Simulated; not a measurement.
A set of 12 reactions (group exchange), with CCSD(T)/CBS values in kJ/mol:

```
                                                                                       reaction     ΔE
                                            `B[AsH2]` + `OC(O)(F)Cl` → `BC(O)(F)Cl` + `O[AsH2]`   46.2
                  `[SiH3]O[CH2][AlH][Cl]` + `CC[SiH2]O` → `O[SiH2]CC[SiH3]` + `O[CH2][AlH][Cl]`  106.2
                   `[F][Ge]([F])([F])[SeH]` + `C/C=C\F` → `C/C=C(\F)[SeH]` + `[F][GeH]([F])[F]`   97.4
                                                    `C#CCCCl` + `C=[Se]` → `C#CC=[Se]` + `CCCl`  -22.0
                            `OB([SiH3])C(F)Cl` + `C[S][GaH2]` → `[SiH3]C[S][GaH2]` + `OBC(F)Cl`  -29.3
                                 `N#CCCC#N` + `[F][GeH2][Cl]` → `N#[C][GeH]([F])[Cl]` + `CCC#N`  -28.0
                              `OC(F)[SiH2][SiH3]` + `[SiH3]S` → `OC(F)[SiH2]S` + `[SiH3][SiH3]`  -13.4
                                                    `COC#C[SiH3]` + `CI` → `[SiH3]I` + `CC#COC`  -53.9
                                          `C=C[Si](N)(Cl)OC` + CH₃SH → `C=CCS` + `CO[SiH](N)Cl`   40.1
                                     `[SiH3][AlH][GeH3]` + `FCF` → `F[CH](F)[AlH][SiH3]` + GeH₄   62.8
`[F][GeH]([F])[O][SiH3]` + `[OH][GeH2][SiH3]` → `[OH][GeH]([SiH3])[SiH3]` + `[OH][GeH]([F])[F]`   78.4
                                    `C=C[SiH2]N[SiH3]` + `OBCl` → `C=C[SiH2]B(O)Cl` + `N[SiH3]`   89.4
```

Calculated with an electronic-structure code (gas phase, PBE0-D4/def2-TZVP geometries, no zero-point term in ΔE). CCSD(T)/CBS adds triple-zeta CCSD(T) − MP2 to the extrapolated MP2 energy (def2 sets, frozen cores). This one scheme is used for every species. Double bonds are as drawn, so ΔE can hold a change between cis and trans. Functionals use def2-TZVPP. B3LYP here is the variant with VWN-RPA as its local correlation; programs differ in this. def2 core potentials past Kr. For As, Ga, Ge, I, Se outer-core shells are correlated without core-valence functions, which leaves a few kJ/mol of doubt a bond. Scalar relativity is left out up to krypton. One conformer a species, not always the lowest. Close contacts that the SMILES don't draw, and that count in the energies: O···B 1.81 Å in `BC(O)(F)Cl`; Al···F 1.99 Å in `F[CH](F)[AlH][SiH3]`.

Q: Give the mean, mean absolute and largest difference (level minus CCSD(T)/CBS, kJ/mol) for: PBE-D4, B3LYP-D4, ωB97X-V, ωB97M-V, PBE, PBE0, B3LYP, MP2/def2-TZVPP, CCSD/def2-TZVPP, CCSD(T)/def2-TZVPP, HF/def2-QZVPP, MP2/def2-QZVPP, SCS-MP2/def2-QZVPP, HF/CBS(def2). (Best estimate.)

A: The calculation gave: 
```json
{"level": "PBE-D4", "mean": "-6.6", "mean absolute": "9.9", "largest": "-24.5"}
{"level": "B3LYP-D4", "mean": "-1.8", "mean absolute": "3.6", "largest": "-14.1"}
{"level": "ωB97X-V", "mean": "-0.8", "mean absolute": "2.7", "largest": "-5.9"}
{"level": "ωB97M-V", "mean": "-1.5", "mean absolute": "2.6", "largest": "-9.7"}
{"level": "PBE", "mean": "-6.3", "mean absolute": "10.1", "largest": "-23.1"}
{"level": "PBE0", "mean": "-2.1", "mean absolute": "7.8", "largest": "-14.5"}
{"level": "B3LYP", "mean": "-1.2", "mean absolute": "3.9", "largest": "-14.1"}
{"level": "MP2/def2-TZVPP", "mean": "-0.8", "mean absolute": "3.5", "largest": "6.2"}
{"level": "CCSD/def2-TZVPP", "mean": "1.9", "mean absolute": "2.7", "largest": "6.1"}
{"level": "CCSD(T)/def2-TZVPP", "mean": "0.2", "mean absolute": "1.5", "largest": "-4.1"}
{"level": "HF/def2-QZVPP", "mean": "10.2", "mean absolute": "12.4", "largest": "32.9"}
{"level": "MP2/def2-QZVPP", "mean": "-0.9", "mean absolute": "3.4", "largest": "6.8"}
{"level": "SCS-MP2/def2-QZVPP", "mean": "0.3", "mean absolute": "4.6", "largest": "11.6"}
{"level": "HF/CBS(def2)", "mean": "10.2", "mean absolute": "12.5", "largest": "33.3"}
```

The largest T1 diagnostic in the set is 0.016, for `C#CC=[Se]` (customary mark 0.02).

CCSD(T)/CBS is a level of theory with its own doubt, and the functionals carry their triple-zeta basis error, so these figures describe this set and don't rank the functionals.

Wall-clock times of runs on species here (4 to 15 atoms): PBE-D4/def2-TZVPP single point (48 runs), 0.4 to 12 s each on 2 to 4 threads, plus one NVIDIA H100 GPU for 2 of the runs; B3LYP-D4/def2-TZVPP single point (48 runs), 0.5 to 19 s each on 2 to 4 threads, plus one NVIDIA H100 GPU for 2 of the runs; wB97X-V/def2-TZVPP single point (48 runs), 0.9 to 29 s each on 2 to 4 threads, plus one NVIDIA H100 GPU for 2 of the runs; MP2/def2-QZVPP single point (40 runs), 5.5 to 86 s each on 2 to 4 threads, plus one NVIDIA H100 GPU for 3 of the runs; CCSD(T)/def2-QZVPP single point (8 runs), 14 s to 4.8 min each on 2 to 4 threads, plus one NVIDIA H100 GPU for one of the runs; PBE0-D4/def2-TZVP vibrational analysis (34 runs), 7 s to 7.1 min each on 2 to 4 threads, plus one NVIDIA H100 GPU for one of the runs. They ran on various AMD EPYC, Arm Neoverse and Intel Xeon processors (where recorded). Some hosts and some GPUs were shared, and the program was a development build.
